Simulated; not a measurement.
`[OH][Ga]([OH])[CH2]F` and `OB(O)CF` differ in one element.

PBE0-D4/def2-TZVP geometries, multiplicity 1. Each molecule was computed in one conformer, which needn't be the lowest.

Scalar relativity is left out up to krypton.

```
                                        property  `[OH][Ga]([OH])[CH2]F`
  size of the dipole moment (PBE/def2-TZVPP) / D                    0.63
             HOMO energy (B3LYP/def2-TZVPP) / eV                   -8.18
size of the dipole moment (B3LYP/def2-TZVPP) / D                    0.68
           LUMO energy (ωB97M-V/def2-TZVPP) / eV                    1.32
              LUMO energy (PBE0/def2-TZVPP) / eV                   -0.36
               HOMO energy (PBE/def2-TZVPP) / eV                   -6.92
```

(1) Give the same properties after the change, and the shifts. (Best estimate.)

Answers

(1) Computed: 
```json
{"property": "size of the dipole moment (PBE/def2-TZVPP) / D", "`OB(O)CF`": "3.58", "shift": "2.95"}
{"property": "HOMO energy (B3LYP/def2-TZVPP) / eV", "`OB(O)CF`": "-8.60", "shift": "-0.42"}
{"property": "size of the dipole moment (B3LYP/def2-TZVPP) / D", "`OB(O)CF`": "3.71", "shift": "3.03"}
{"property": "LUMO energy (ωB97M-V/def2-TZVPP) / eV", "`OB(O)CF`": "1.51", "shift": "0.19"}
{"property": "LUMO energy (PBE0/def2-TZVPP) / eV", "`OB(O)CF`": "0.14", "shift": "0.50"}
{"property": "HOMO energy (PBE/def2-TZVPP) / eV", "`OB(O)CF`": "-7.10", "shift": "-0.18"}
```

With PBE0 the HOMO falls by 0.44 eV and the LUMO rises by 0.50 eV, so the gap widens by about 0.94 eV. PBE moves the HOMO by -0.18 eV and ωB97M-V by -0.55 eV. Dipoles are sizes alone; their direction can turn.

B3LYP here is the variant with VWN-RPA as its local correlation; programs differ in this.

Positive LUMOs are unbound, so they and the gaps depend on the basis.

Wall-clock times of runs on species here (9 atoms): PBE0-D4/def2-TZVPP single point (2 runs), 2.4 to 3.3 s each on 2 to 4 threads; wB97M-V/def2-TZVPP single point (2 runs), 9 to 12 s each on 2 to 4 threads; B97M-V/def2-TZVPP single point, 12 s on 2 threads; PBE0-D4/def2-TZVP relaxation (2 runs), 20 to 29 s each on 2 to 4 threads; PBE0-D4/def2-TZVP vibrational analysis, 2.3 min on 2 threads. They ran on Arm Neoverse V1 or Arm Neoverse V2. The hosts were shared, and the program was a development build.
